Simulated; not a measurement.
All-electron atom: the technetium ion Tc21+ in [Ar] 3d4.

Calculated with a radial shooting solver on a logarithmic mesh with Libxc functionals: Dirac Kohn-Sham, PBE, spin-unpolarised, spherical densities, finite nucleus; open shells are shared between the two j in proportion to 2j + 1; Fermi nuclear charge, rms radius 4.4112 fm.

Energy parts (eV):
part                       energy
total                 -109928.905
kinetic                114458.208
electron-nucleus      -248359.232
Hartree                 26768.442
exchange-correlation    -2796.323

Orbitals (lengths in bohr, moments of r in powers of bohr):
| orbital | occ. | eigenvalue (eV) | <r^2> | <r^4> | <1/r> | <r> | small-component weight |
|---|---|---|---|---|---|---|---|
| 1s1/2 | 2 | -21637.58 | 0.001587 | 6.521e-06 | 44.71 | 0.03428 | 2.46e-02 |
| 2s1/2 | 2 | -3745.517 | 0.02604 | 0.001164 | 10.25 | 0.1486 | 5.12e-03 |
| 2p1/2 | 2 | -3518.030 | 0.01961 | 0.0007675 | 10.21 | 0.1265 | 5.11e-03 |
| 2p3/2 | 4 | -3398.925 | 0.02093 | 0.0008618 | 9.703 | 0.1311 | 4.94e-03 |
| 3s1/2 | 2 | -1184.821 | 0.1720 | 0.04413 | 3.788 | 0.3885 | 1.60e-03 |
| 3p1/2 | 2 | -1099.786 | 0.1642 | 0.04192 | 3.712 | 0.3768 | 1.56e-03 |
| 3p3/2 | 4 | -1075.888 | 0.1712 | 0.04542 | 3.590 | 0.3851 | 1.52e-03 |
| 3d3/2 | 1.6 | -935.0208 | 0.1412 | 0.03468 | 3.455 | 0.3474 | 1.42e-03 |
| 3d5/2 | 2.4 | -929.9635 | 0.1431 | 0.03552 | 3.424 | 0.3499 | 1.40e-03 |
| 4s1/2 | 0 | -558.6397 | 0.6945 | 0.6657 | 1.835 | 0.7868 | 6.75e-04 |
| 4p1/2 | 0 | -525.2487 | 0.7093 | 0.7043 | 1.788 | 0.7925 | 6.51e-04 |
| 4p3/2 | 0 | -517.7229 | 0.7299 | 0.7450 | 1.749 | 0.8041 | 6.40e-04 |
| 4d3/2 | 0 | -464.8758 | 0.7312 | 0.7745 | 1.665 | 0.8000 | 5.88e-04 |
| 4d5/2 | 0 | -463.2775 | 0.7369 | 0.7860 | 1.656 | 0.8032 | 5.85e-04 |
| 4f5/2 | 0 | -411.7600 | 0.6406 | 0.6235 | 1.513 | 0.7550 | 4.87e-04 |
| 4f7/2 | 0 | -411.3780 | 0.6425 | 0.6267 | 1.510 | 0.7562 | 4.86e-04 |

The highest occupied level is 3d5/2 at -929.96 eV. The electron density at the nucleus is 1.002e+05 e/bohr^3. Summed over all electrons, <r^2> = 2.105 bohr^2, which gives a Langevin (diamagnetic) susceptibility term of -1.67 x 10^-6 cm^3/mol. For comparison, the ionisation energy in NIST's Atomic Spectra Database is 968 eV (theoretical). In exact Kohn-Sham theory the highest level is minus the ionisation energy, but local and semilocal functionals leave it too shallow, through self-interaction and a potential that decays too fast; potentials with the right tail come closer. The density falls to 0.001 e/bohr^3 at r = 1.14 bohr.

Beside tabulated values, note that spin-unpolarised runs miss the spin-polarisation part of the exchange energy of open shells.

Time and hardware: the run behind this needed 0.08 s of wall time on one thread (processor not recorded).
